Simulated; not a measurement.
Nudged elastic band run: H₈O₃SiSn

Input file:

```yaml
crystal:
  periodic: [false, false, false]
  atoms:
    - { symbol: Sn, position_ang: [-0.559658, -0.793572, 0.292742] }
    - { symbol: H, position_ang: [-0.853084, -1.117916, 1.921909] }
    - { symbol: O, position_ang: [1.250545, -0.145608, 0.00529] }
    - { symbol: H, position_ang: [1.762344, -0.607431, -0.64159] }
    - { symbol: O, position_ang: [-1.765294, 0.555089, -0.407205] }
    - { symbol: H, position_ang: [-1.36835, 1.293656, -0.844224] }
    - { symbol: O, position_ang: [-0.768509, -2.379553, -0.80646] }
    - { symbol: H, position_ang: [-1.329965, -2.298256, -1.56216] }
    - { symbol: Si, position_ang: [1.952541, 2.931582, 1.347511] }
    - { symbol: H, position_ang: [3.240741, 2.22402, 1.291626] }
    - { symbol: H, position_ang: [1.436041, 3.164481, -0.012535] }
    - { symbol: H, position_ang: [2.147117, 4.23628, 2.009877] }
    - { symbol: H, position_ang: [0.969131, 2.155628, 2.12462] }
basis:
  gaussian: { orbitals: def2-mTZVP }
hamiltonian:
  xc: hf
neb:
  order_check: false
  images: 5
  f_tol: 0.05
  max_iterations: 60
  final_atoms:
    - { symbol: Sn, position_ang: [0.29539514, 0.67043177, -0.50889911] }
    - { symbol: H, position_ang: [0.15494133, -1.02034369, 3.61126988] }
    - { symbol: O, position_ang: [1.47398792, -0.32333523, -1.70389183] }
    - { symbol: H, position_ang: [1.50417669, -1.26021932, -1.57988681] }
    - { symbol: O, position_ang: [-1.21331322, 1.22541189, -1.61254118] }
    - { symbol: H, position_ang: [-1.21919063, 0.90502071, -2.50228252] }
    - { symbol: O, position_ang: [-0.42505469, -0.64161172, 0.74295593] }
    - { symbol: H, position_ang: [-1.31478352, -0.9207051, 0.58686315] }
    - { symbol: Si, position_ang: [1.47357215, 2.63891196, 0.67899052] }
    - { symbol: H, position_ang: [2.59102793, 2.10218559, 1.47168318] }
    - { symbol: H, position_ang: [1.97374917, 3.57126826, -0.34410079] }
    - { symbol: H, position_ang: [0.50091096, 3.3122249, 1.55393638] }
    - { symbol: H, position_ang: [0.31818078, -1.04084003, 4.32530418] }
  initial_path:
    images:
      - { positions_ang: [[-0.559658, -0.793572, 0.292742], [-0.853084, -1.117916, 1.921909], [1.250545, -0.145608, 0.00529], [1.762344, -0.607431, -0.64159], [-1.765294, 0.555089, -0.407205], [-1.36835, 1.293656, -0.844224], [-0.768509, -2.379553, -0.80646], [-1.329965, -2.298256, -1.56216], [1.952541, 2.931582, 1.347511], [3.240741, 2.22402, 1.291626], [1.436041, 3.164481, -0.012535], [2.147117, 4.23628, 2.009877], [0.969131, 2.155628, 2.12462]] }
      - { positions_ang: [[-0.3680926, -0.52978886, 0.19031791], [-0.5455946, -0.77147051, 1.97239509], [1.4485892, -0.06839174, -0.23390113], [1.90487796, -0.68814103, -0.7184613], [-1.50303998, 0.89899525, -0.46610769], [-1.55670424, 1.30611932, -0.82649463], [-0.80235566, -2.12233935, -0.77216384], [-1.31609629, -2.23783106, -1.02081427], [1.77837827, 2.69718033, 1.20300834], [3.02336296, 2.077616, 1.4223327], [1.58355587, 3.11915364, -0.08231359], [1.61865612, 3.83642803, 1.92827481], [0.84806299, 1.70086998, 2.1233286]] }
      - { positions_ang: [[-0.17652719, -0.26600573, 0.08789383], [-0.2381052, -0.42502501, 2.02288119], [1.6466334, 0.00882453, -0.47309226], [2.04741193, -0.76885107, -0.7953326], [-1.24078596, 1.24290151, -0.52501038], [-1.74505847, 1.31858264, -0.80876526], [-0.83620233, -1.8651257, -0.73786769], [-1.30222758, -2.17740611, -0.47946854], [1.60421555, 2.46277866, 1.05850568], [2.80598491, 1.93121199, 1.5530394], [1.73107074, 3.07382628, -0.15209218], [1.09019523, 3.43657606, 1.84667262], [0.72699497, 1.24611195, 2.1220372]] }
      - { positions_ang: [[0.01503821, -0.00222259, -0.01453026], [0.0693842, -0.07857952, 2.07336728], [1.8446776, 0.08604079, -0.7122834], [2.18994589, -0.8495611, -0.8722039], [-0.97853194, 1.58680776, -0.58391307], [-1.93341271, 1.33104595, -0.79103589], [-0.87004899, -1.60791206, -0.70357153], [-1.28835888, -2.11698117, 0.0618772], [1.43005282, 2.22837699, 0.91400302], [2.58860687, 1.78480799, 1.68374609], [1.87858562, 3.02849893, -0.22187077], [0.56173435, 3.0367241, 1.76507043], [0.60592696, 0.79135393, 2.1207458]] }
      - { positions_ang: [[0.10849052, 0.22199553, -0.17931988], [0.09790325, -0.39250091, 2.58600148], [1.72111438, -0.05041788, -1.04281954], [1.96135616, -0.98644718, -1.10809821], [-1.05679237, 1.46634247, -0.9267891], [-1.69533868, 1.18903754, -1.36145143], [-0.72171756, -1.28581194, -0.22139571], [-1.29716709, -1.71822248, 0.23687252], [1.44455927, 2.36522198, 0.83566552], [2.58941389, 1.89060052, 1.61305846], [1.9103068, 3.20942204, -0.26261411], [0.54145989, 3.1285577, 1.69469241], [0.51001156, 0.18062261, 2.85559859]] }
      - { positions_ang: [[0.20194283, 0.44621365, -0.34410949], [0.12642229, -0.7064223, 3.09863568], [1.59755115, -0.18687656, -1.37335568], [1.73276642, -1.12333325, -1.34399251], [-1.1350528, 1.34587718, -1.26966514], [-1.45726466, 1.04702912, -1.93186698], [-0.57338612, -0.96371183, 0.26078011], [-1.30597531, -1.31946379, 0.41186784], [1.45906571, 2.50206697, 0.75732802], [2.59022091, 1.99639306, 1.54237082], [1.94202799, 3.39034515, -0.30335745], [0.52118542, 3.2203913, 1.6243144], [0.41409617, -0.43010871, 3.59045139]] }
      - { positions_ang: [[0.29539514, 0.67043177, -0.50889911], [0.15494133, -1.02034369, 3.61126988], [1.47398792, -0.32333523, -1.70389183], [1.50417669, -1.26021932, -1.57988681], [-1.21331322, 1.22541189, -1.61254118], [-1.21919063, 0.90502071, -2.50228252], [-0.42505469, -0.64161172, 0.74295593], [-1.31478352, -0.9207051, 0.58686315], [1.47357215, 2.63891196, 0.67899052], [2.59102793, 2.10218559, 1.47168318], [1.97374917, 3.57126826, -0.34410079], [0.50091096, 3.3122249, 1.55393638], [0.31818078, -1.04084003, 4.32530418]] }
```

Command:

```bash
$ dft run input.yaml --threads 4 --pin off --max-ram 5120MiB --backend cpu --events-out ev --progress --plain --runs-dir out
```

Output, in part (warnings, iteration lines, the closing report on the highest movable image, with atoms numbered from 0):

```
NEB end point (image 0): max|allowed force component| = 2.054e-2 eV/Å (the criterion of neb.relax_end_points is 1.000e-2)
NEB end point (image 6): max|allowed force component| = 2.128e-2 eV/Å (the criterion of neb.relax_end_points is 1.000e-2)
NEB iter   1: max|band force component| = 8.934e1 eV/Å  barrier→ = 25.9584 eV  barrier← = 25.8161 eV  Δτ_max = 0.2000 Å  (376 SCF iters)
NEB iter   2: max|band force component| = 1.082e1 eV/Å  barrier→ = 4.1691 eV  barrier← = 4.0268 eV  Δτ_max = 0.2000 Å  (207 SCF iters)
NEB iter   3: max|band force component| = 5.697e0 eV/Å  barrier→ = 3.5459 eV  barrier← = 3.4036 eV  Δτ_max = 0.1977 Å  (192 SCF iters)
NEB iter   4: max|band force component| = 2.348e0 eV/Å  barrier→ = 2.5294 eV  barrier← = 2.3871 eV  Δτ_max = 0.1989 Å  (189 SCF iters)
NEB iter   5: max|band force component| = 1.223e0 eV/Å  barrier→ = 2.1518 eV  barrier← = 2.0095 eV  Δτ_max = 0.1954 Å  (189 SCF iters)
NEB iter   6: max|band force component| = 9.451e-1 eV/Å  barrier→ = 2.1268 eV  barrier← = 1.9845 eV  Δτ_max = 0.1981 Å  (190 SCF iters)
NEB iter   7: max|band force component| = 2.730e0 eV/Å  barrier→ = 1.9343 eV  barrier← = 1.7920 eV  Δτ_max = 0.1021 Å  (190 SCF iters)
NEB iter   8: max|band force component| = 3.609e0 eV/Å  barrier→ = 1.8995 eV  barrier← = 1.7572 eV  Δτ_max = 0.0503 Å  (191 SCF iters)
NEB iter   9: max|band force component| = 8.372e-1 eV/Å  barrier→ = 1.8714 eV  barrier← = 1.7291 eV  Δτ_max = 0.1018 Å  (192 SCF iters)
NEB iter  10: max|band force component| = 5.228e-1 eV/Å  barrier→ = 1.7649 eV  barrier← = 1.6226 eV  Δτ_max = 0.1011 Å  (191 SCF iters)
NEB iter  11: max|band force component| = 6.254e-1 eV/Å  barrier→ = 1.7358 eV  barrier← = 1.5935 eV  CI = image 3  Δτ_max = 0.0999 Å  (191 SCF iters)
NEB iter  12: max|band force component| = 7.330e-1 eV/Å  barrier→ = 1.7075 eV  barrier← = 1.5652 eV  CI = image 3  Δτ_max = 0.1987 Å  (193 SCF iters)
NEB iter  13: max|band force component| = 1.427e0 eV/Å  barrier→ = 2.1104 eV  barrier← = 1.9681 eV  CI = image 3  Δτ_max = 0.1963 Å  (191 SCF iters)
NEB iter  14: max|band force component| = 1.738e0 eV/Å  barrier→ = 2.2716 eV  barrier← = 2.1293 eV  CI = image 3  Δτ_max = 0.1997 Å  (190 SCF iters)
NEB iter  15: max|band force component| = 2.078e0 eV/Å  barrier→ = 2.2004 eV  barrier← = 2.0581 eV  CI = image 3  Δτ_max = 0.2000 Å  (192 SCF iters)
NEB iter  16: max|band force component| = 1.959e0 eV/Å  barrier→ = 1.9769 eV  barrier← = 1.8346 eV  CI = image 3  Δτ_max = 0.1990 Å  (189 SCF iters)
NEB iter  17: max|band force component| = 1.794e0 eV/Å  barrier→ = 1.7534 eV  barrier← = 1.6111 eV  CI = image 3  Δτ_max = 0.1998 Å  (190 SCF iters)
NEB iter  18: max|band force component| = 1.775e0 eV/Å  barrier→ = 1.5219 eV  barrier← = 1.3796 eV  CI = image 3  Δτ_max = 0.1992 Å  (191 SCF iters)
NEB iter  19: max|band force component| = 1.702e0 eV/Å  barrier→ = 1.3917 eV  barrier← = 1.2494 eV  CI = image 3  Δτ_max = 0.1996 Å  (190 SCF iters)
NEB iter  20: max|band force component| = 1.575e0 eV/Å  barrier→ = 1.5520 eV  barrier← = 1.4097 eV  CI = image 3  Δτ_max = 0.1992 Å  (189 SCF iters)
NEB iter  21: max|band force component| = 1.936e0 eV/Å  barrier→ = 1.9760 eV  barrier← = 1.8337 eV  CI = image 3  Δτ_max = 0.2000 Å  (190 SCF iters)
NEB iter  22: max|band force component| = 2.838e0 eV/Å  barrier→ = 2.4911 eV  barrier← = 2.3488 eV  CI = image 3  Δτ_max = 0.2000 Å  (191 SCF iters)
NEB iter  23: max|band force component| = 3.366e0 eV/Å  barrier→ = 2.9295 eV  barrier← = 2.7872 eV  CI = image 3  Δτ_max = 0.2000 Å  (190 SCF iters)
NEB iter  24: max|band force component| = 3.532e0 eV/Å  barrier→ = 2.9772 eV  barrier← = 2.8349 eV  CI = image 3  Δτ_max = 0.2000 Å  (189 SCF iters)
NEB iter  25: max|band force component| = 3.779e0 eV/Å  barrier→ = 3.0762 eV  barrier← = 2.9339 eV  CI = image 3  Δτ_max = 0.2000 Å  (191 SCF iters)
NEB iter  26: max|band force component| = 4.052e0 eV/Å  barrier→ = 3.2643 eV  barrier← = 3.1220 eV  CI = image 3  Δτ_max = 0.1998 Å  (192 SCF iters)
NEB iter  27: max|band force component| = 4.036e0 eV/Å  barrier→ = 3.5076 eV  barrier← = 3.3653 eV  CI = image 3  Δτ_max = 0.2000 Å  (191 SCF iters)
NEB iter  28: max|band force component| = 3.971e0 eV/Å  barrier→ = 3.6312 eV  barrier← = 3.4889 eV  CI = image 3  Δτ_max = 0.1999 Å  (191 SCF iters)
NEB iter  29: max|band force component| = 3.708e0 eV/Å  barrier→ = 4.0971 eV  barrier← = 3.9548 eV  CI = image 3  Δτ_max = 0.1981 Å  (193 SCF iters)
NEB iter  30: max|band force component| = 3.718e0 eV/Å  barrier→ = 4.4345 eV  barrier← = 4.2922 eV  CI = image 3  Δτ_max = 0.1999 Å  (192 SCF iters)
NEB iter  31: max|band force component| = 3.310e0 eV/Å  barrier→ = 4.9566 eV  barrier← = 4.8143 eV  CI = image 3  Δτ_max = 0.1996 Å  (191 SCF iters)
NEB iter  32: max|band force component| = 2.730e0 eV/Å  barrier→ = 5.3311 eV  barrier← = 5.1888 eV  CI = image 3  Δτ_max = 0.1978 Å  (194 SCF iters)
NEB iter  33: max|band force component| = 2.706e0 eV/Å  barrier→ = 5.3846 eV  barrier← = 5.2423 eV  CI = image 3  Δτ_max = 0.0824 Å  (194 SCF iters)
NEB iter  34: max|band force component| = 2.599e0 eV/Å  barrier→ = 5.2752 eV  barrier← = 5.1329 eV  CI = image 3  Δτ_max = 0.2000 Å  (200 SCF iters)
NEB iter  35: max|band force component| = 2.189e0 eV/Å  barrier→ = 4.9745 eV  barrier← = 4.8322 eV  CI = image 3  Δτ_max = 0.2000 Å  (200 SCF iters)
NEB iter  36: max|band force component| = 1.672e0 eV/Å  barrier→ = 4.6396 eV  barrier← = 4.4973 eV  CI = image 3  Δτ_max = 0.2000 Å  (195 SCF iters)
NEB iter  37: max|band force component| = 9.579e-1 eV/Å  barrier→ = 4.3789 eV  barrier← = 4.2366 eV  CI = image 3  Δτ_max = 0.1953 Å  (193 SCF iters)
NEB iter  38: max|band force component| = 7.662e-1 eV/Å  barrier→ = 4.3754 eV  barrier← = 4.2331 eV  CI = image 3  Δτ_max = 0.1405 Å  (190 SCF iters)
NEB iter  39: max|band force component| = 3.646e-1 eV/Å  barrier→ = 4.2881 eV  barrier← = 4.1458 eV  CI = image 3  Δτ_max = 0.1244 Å  (194 SCF iters)
NEB iter  40: max|band force component| = 4.042e-1 eV/Å  barrier→ = 4.3074 eV  barrier← = 4.1651 eV  CI = image 3  Δτ_max = 0.0622 Å  (193 SCF iters)
NEB iter  41: max|band force component| = 2.205e-1 eV/Å  barrier→ = 4.2772 eV  barrier← = 4.1349 eV  CI = image 3  Δτ_max = 0.1047 Å  (197 SCF iters)
NEB iter  42: max|band force component| = 1.795e-1 eV/Å  barrier→ = 4.2613 eV  barrier← = 4.1190 eV  CI = image 3  Δτ_max = 0.1210 Å  (194 SCF iters)
NEB iter  43: max|band force component| = 1.104e-1 eV/Å  barrier→ = 4.2536 eV  barrier← = 4.1113 eV  CI = image 3  Δτ_max = 0.0944 Å  (194 SCF iters)
NEB iter  44: max|band force component| = 1.019e-1 eV/Å  barrier→ = 4.2474 eV  barrier← = 4.1051 eV  CI = image 3  Δτ_max = 0.0957 Å  (195 SCF iters)
NEB iter  45: max|band force component| = 7.318e-2 eV/Å  barrier→ = 4.2402 eV  barrier← = 4.0979 eV  CI = image 3  Δτ_max = 0.1240 Å  (193 SCF iters)
NEB iter  46: max|band force component| = 6.863e-2 eV/Å  barrier→ = 4.2334 eV  barrier← = 4.0911 eV  CI = image 3  Δτ_max = 0.0622 Å  (192 SCF iters)
NEB iter  47: max|band force component| = 7.703e-2 eV/Å  barrier→ = 4.2299 eV  barrier← = 4.0876 eV  CI = image 3  Δτ_max = 0.0623 Å  (192 SCF iters)
NEB iter  48: max|band force component| = 6.628e-2 eV/Å  barrier→ = 4.2274 eV  barrier← = 4.0851 eV  CI = image 3  Δτ_max = 0.1245 Å  (193 SCF iters)
NEB iter  49: max|band force component| = 6.842e-2 eV/Å  barrier→ = 4.2258 eV  barrier← = 4.0835 eV  CI = image 3  Δτ_max = 0.0625 Å  (191 SCF iters)
NEB iter  50: max|band force component| = 1.036e-1 eV/Å  barrier→ = 4.2289 eV  barrier← = 4.0866 eV  CI = image 3  Δτ_max = 0.0312 Å  (194 SCF iters)
NEB iter  51: max|band force component| = 5.071e-2 eV/Å  barrier→ = 4.2249 eV  barrier← = 4.0826 eV  CI = image 3  Δτ_max = 0.0475 Å  (196 SCF iters)
NEB iter  52: max|band force component| = 3.815e-2 eV/Å  barrier→ = 4.2248 eV  barrier← = 4.0825 eV  CI = image 3  Δτ_max = 0.0000 Å  (514 SCF iters)
Total energy: -19904.50352849 eV, -731.4770129148 hartree
Atom 0 at     0.146906     0.071271    -0.209778 Å, force     0.003760    -0.006507    -0.011549 eV/Å
Atom 1 at     1.274773    -0.717863     1.319244 Å, force    -0.001085     0.002742    -0.002212 eV/Å
Atom 2 at     1.408169    -0.621535    -1.484192 Å, force     0.007429     0.003116     0.003599 eV/Å
Atom 3 at     2.018287    -1.256458    -1.140821 Å, force    -0.005649    -0.001793    -0.004342 eV/Å
Atom 4 at    -0.751437     1.440653    -1.251087 Å, force    -0.004771    -0.009770     0.004545 eV/Å
Atom 5 at    -1.692957     1.458225    -1.159100 Å, force     0.006275     0.003392    -0.002328 eV/Å
Atom 6 at    -1.396882    -0.843026     0.502753 Å, force    -0.007195     0.003423     0.005639 eV/Å
Atom 7 at    -1.218575    -1.534127     1.122056 Å, force     0.002249    -0.002365    -0.001299 eV/Å
Atom 8 at     1.193303     2.366023     1.306083 Å, force     0.007791     0.020766     0.008880 eV/Å
Atom 9 at     2.112502     2.253479     2.457460 Å, force     0.003014    -0.000164     0.002280 eV/Å
Atom 10 at     1.847635     3.117058     0.222196 Å, force    -0.004134    -0.004899    -0.001768 eV/Å
Atom 11 at    -0.054653     3.019678     1.735670 Å, force    -0.002860    -0.000956     0.000124 eV/Å
Atom 12 at     1.226529     0.465024     1.298916 Å, force    -0.004823    -0.006985    -0.001569 eV/Å
Dipole moment:     0.106728    -0.182673     0.500180 e Å
```

The forces met the threshold. Neighbouring images differ by up to 4.1 eV, so the band resolves the path poorly. A vibrational analysis at the climbing image gives one clearly imaginary mode, 2188i cm⁻¹: a first-order saddle point. The orbitals stay closed-shell, which can raise the energy where a bond breaks towards radicals; this wasn't checked here.

Final band (atoms are numbered from 1 in the order of the input):

| image | path coordinate (Å) | energy (kJ/mol) | Sn1–H2 (Å) | Si9–H13 (Å) | Sn1–Si9 (Å) |
| --- | --- | --- | --- | --- | --- |
| 0 | 0.00 | 0.0 | 1.69 | 1.47 | 4.62 |
| 1 | 3.00 | 2.6 | 1.69 | 1.47 | 4.78 |
| 2 | 6.00 | 14.8 | 1.69 | 1.47 | 4.21 |
| 3 | 8.99 | 407.6 | 2.06 | 1.90 | 2.94 |
| 4 | 11.24 | 26.6 | 3.07 | 3.27 | 2.59 |
| 5 | 13.49 | 14.5 | 3.85 | 4.33 | 2.58 |
| 6 | 15.75 | 13.7 | 4.46 | 5.31 | 2.58 |

The run took 9.4 min on 4 threads of Arm Neoverse V2, on a shared host, peak memory 0.49 GiB.
